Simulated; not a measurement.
Reactions of AlFH₅NOSi, SMILES `[NH2][Al]([F])[O][SiH3]`.

Isolated molecules relaxed with PBE0-D4/def2-TZVP; ΔE leaves out vibrations. CCSD(T)/CBS adds triple-zeta CCSD(T) − MP2 to the extrapolated MP2 energy (def2 sets, frozen cores). This one scheme is used for every species. DFT in def2-TZVPP. B3LYP here is the variant with VWN-RPA as its local correlation; programs differ in this. Elements past krypton have def2 core potentials. For Ge, Mg, Te outer-core shells are correlated without core-valence functions, which leaves a few kJ/mol of doubt a bond. Scalar relativity is left out up to krypton. Each species was taken in one conformer, which may not be the lowest.

```json
{"reaction": "`[NH2][Al]([F])[O][SiH3]` + `C1O[SiH2][SiH2]1` → `[SiH3][SiH]1CO[SiH2]1` + `[NH2][Al]([OH])[F]`", "CCSD(T)/CBS(def2) (kcal/mol)": "?"}
{"reaction": "`[NH2][Al]([F])[O][SiH3]` + `O=C(O)O` → `O=C(O)O[SiH3]` + `[NH2][Al]([OH])[F]`", "CCSD(T)/CBS(def2) (kcal/mol)": "7.3"}
{"reaction": "`[NH2][Al]([F])[O][SiH3]` + `[OH][MgH]` → `[MgH][O][SiH3]` + `[NH2][Al]([OH])[F]`", "CCSD(T)/CBS(def2) (kcal/mol)": "-2.4"}
{"reaction": "`[NH2][Al]([F])[O][SiH3]` + `N[SiH3]` → `[NH2][Al]([F])[NH][SiH3]` + silanol", "CCSD(T)/CBS(def2) (kcal/mol)": "13.7"}
{"reaction": "`[NH2][Al]([F])[O][SiH3]` + `[SiH3][GeH3]` → `[SiH3][GeH2][SiH3]` + `[NH2][Al]([OH])[F]`", "CCSD(T)/CBS(def2) (kcal/mol)": "21.2"}
{"reaction": "`[NH2][Al]([F])[O][SiH3]` + `CC(O)O` → `OC(O)C[SiH3]` + `[NH2][Al]([OH])[F]`", "CCSD(T)/CBS(def2) (kcal/mol)": "?"}
{"reaction": "`[NH2][Al]([F])[O][SiH3]` + `CC(C)[TeH]` → `[NH2][Al]([F])[TeH]` + `CC(C)O[SiH3]`", "CCSD(T)/CBS(def2) (kcal/mol)": "?"}
{"reaction": "`[NH2][Al]([F])[O][SiH3]` + H₂S → `[NH2][Al]([F])[SH]` + silanol", "CCSD(T)/CBS(def2) (kcal/mol)": "11.6"}
{"reaction": "`[NH2][Al]([F])[O][SiH3]` + `C1NCS1` → `[SiH3]N1CSC1` + `[NH2][Al]([OH])[F]`", "CCSD(T)/CBS(def2) (kcal/mol)": "16.2"}
{"reaction": "`[NH2][Al]([F])[O][SiH3]` + `C[SiH](O)O` → `[OH][Al]([F])[O][SiH3]` + `C[SiH](N)O`", "CCSD(T)/CBS(def2) (kcal/mol)": "2.2"}
```

(1) Fill in the missing values. (Estimate.)

Largest T1 diagnostic: 0.014, for `O=C(O)O`.

Answers

(1) The program gave: `[NH2][Al]([F])[O][SiH3]` + `C1O[SiH2][SiH2]1` → `[SiH3][SiH]1CO[SiH2]1` + `[NH2][Al]([OH])[F]`: +24.5 kcal/mol; `[NH2][Al]([F])[O][SiH3]` + `CC(O)O` → `OC(O)C[SiH3]` + `[NH2][Al]([OH])[F]`: +28.6 kcal/mol; `[NH2][Al]([F])[O][SiH3]` + `CC(C)[TeH]` → `[NH2][Al]([F])[TeH]` + `CC(C)O[SiH3]`: +20.1 kcal/mol.

Wall times of runs on species here (3 to 15 atoms): PBE0-D4/def2-TZVPP single point (25 runs), 0.25 to 7 s each; PBE0-D4/def2-TZVP relaxation (25 runs), 0.6 to 47 s each; CCSD(T)/def2-TZVPP single point (25 runs), 0.3 s to 17 min each; PBE0-D4/def2-TZVP vibrational analysis (22 runs), 2.9 s to 4.1 min each. They ran on 2 to 4 threads of various Arm Neoverse and Intel Xeon processors (where recorded). Some hosts were shared, and the program was a development build.
